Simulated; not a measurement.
Task: At0.2+, configuration [Hg] 6p4.8 (fractional occupations, a model configuration). Method: Dirac Kohn-Sham, LDA (Slater exchange, Perdew-Wang correlation), spin-unpolarised, spherical densities, point nucleus; open shells are shared between the two j in proportion to 2j + 1; computed with a radial shooting solver on a logarithmic mesh with Libxc functionals. Some entries of the table are withheld. Estimate them.

| orbital | occ. | eigenvalue (eV) | <1/r> (bohr^-1) |
|---|---|---|---|
| 1s1/2 | 2 | -95686.48 | 107.3 |
| 2s1/2 | 2 | -17332.92 | 26.70 |
| 2p1/2 | 2 | -16670.41 | 26.63 |
| 2p3/2 | 4 | -14072.37 | 20.80 |
| 3s1/2 | 2 | (1) | 9.771 |
| 3p1/2 | 2 | -3928.951 | 9.678 |
| 3p3/2 | 4 | -3343.365 | 8.145 |
| 3d3/2 | 4 | -2854.203 | 8.049 |
| 3d5/2 | 6 | -2731.012 | 7.717 |
| 4s1/2 | 2 | -996.2925 | 4.166 |
| 4p1/2 | 2 | -864.7472 | 4.056 |
| 4p3/2 | 4 | -718.2461 | 3.523 |
| 4d3/2 | 4 | -504.9148 | 3.334 |
| 4d5/2 | 6 | -477.6020 | 3.217 |
| 4f5/2 | 6 | -199.2778 | (2) |
| 4f7/2 | 8 | -192.7794 | (3) |
| 5s1/2 | 2 | -187.6271 | 1.775 |
| 5p1/2 | 2 | -140.4970 | 1.656 |
| 5p3/2 | 4 | -110.4084 | 1.460 |
| 5d3/2 | 4 | -43.5296 | 1.197 |
| 5d5/2 | 6 | -39.5914 | 1.153 |
| 6s1/2 | 2 | -21.1357 | 0.6690 |
| 6p1/2 | 1.6 | -10.6245 | 0.5502 |
| 6p3/2 | 3.2 | -7.5234 | 0.4705 |

Result: 
(1) 3s1/2 eigenvalue (eV): -4229.083
(2) 4f5/2 <1/r> (bohr^-1): 2.906
(3) 4f7/2 <1/r> (bohr^-1): 2.861

The calculation behind this took 0.18 s of wall time on one thread (processor not recorded).
